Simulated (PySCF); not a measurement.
Species: C6H16GeSi.
Bonds: Ge1–C2, C2–Si3, Si3–C4, C4–C5, C5–C6, C6–C7, C7–C8, C4–C8. Hydrogens: H9, H10, H11 on Ge1; H12, H13 on C2; H14, H15 on Si3; H16 on C4; H17, H18 on C5; H19, H20 on C6; H21, H22 on C7; H23, H24 on C8.

Method: PBE0-D3(BJ)/def2-SVP geometry optimisation, gas phase (PySCF 2.14.0).

Question: List the bond lengths, angles and torsions at this level.

Answer: 
```csv
bond,length (Å)
Ge1–C2,1.957
C2–Si3,1.884
Si3–C4,1.885
"C4–C5, C4–C8",1.534
"C5–C6, C7–C8",1.538
C6–C7,1.546
"Ge1–H9, Ge1–H10, Ge1–H11",1.541
"C2–H12, C2–H13",1.103
"Si3–H14, Si3–H15",1.500
C4–H16,1.108
"C5–H17, C8–H23",1.101
"C5–H18, C8–H24",1.105
"C6–H19, C7–H22",1.100
"C6–H20, C7–H21",1.101
```

Bonds in one row agree within 0.01 Å and their mean is given. A selection of angles:
```csv
angle,degrees
Ge1–C2–Si3,114.7
C2–Si3–C4,111.3
Si3–C4–C5,115.4
C5–C4–C8,102.1
C4–C5–C6,104.3
C5–C6–C7,105.8
C4–C8–C7,104.5
```

Torsions: Ge1–C2–Si3–C4 54° (synclinal); C2–Si3–C4–C5 176° (antiperiplanar); Si3–C4–C5–C6 -165° (antiperiplanar); C4–C5–C6–C7 26° (synperiplanar); C5–C6–C7–C8 -1° (synperiplanar); C6–C7–C8–C4 -24° (synperiplanar); Si3–C4–C8–C7 165° (antiperiplanar). The mirror-image conformer, all signs reversed, is as good.

Ge1 (germanium bonded to C and 3 H) is tetrahedral (angles from 108.5° to 110.6°). Si3 (SiH2 silicon) is tetrahedral (angles from 107.9° to 111.3°). The 5-membered ring C4–C5–C6–C7–C8 has internal angles of 102.1° to 105.8°; it is puckered, 0.18 Å rms from its mean plane, widest ring torsion 40°.

Point group: C1 (no symmetry element, even within 0.4 Å). Whether it is a minimum is left open (no frequencies). One conformer, not necessarily the lowest.

Cost: about 6 min of CPU time on one thread; the machine was shared, so the figure is rough. This is the geometry optimisation.
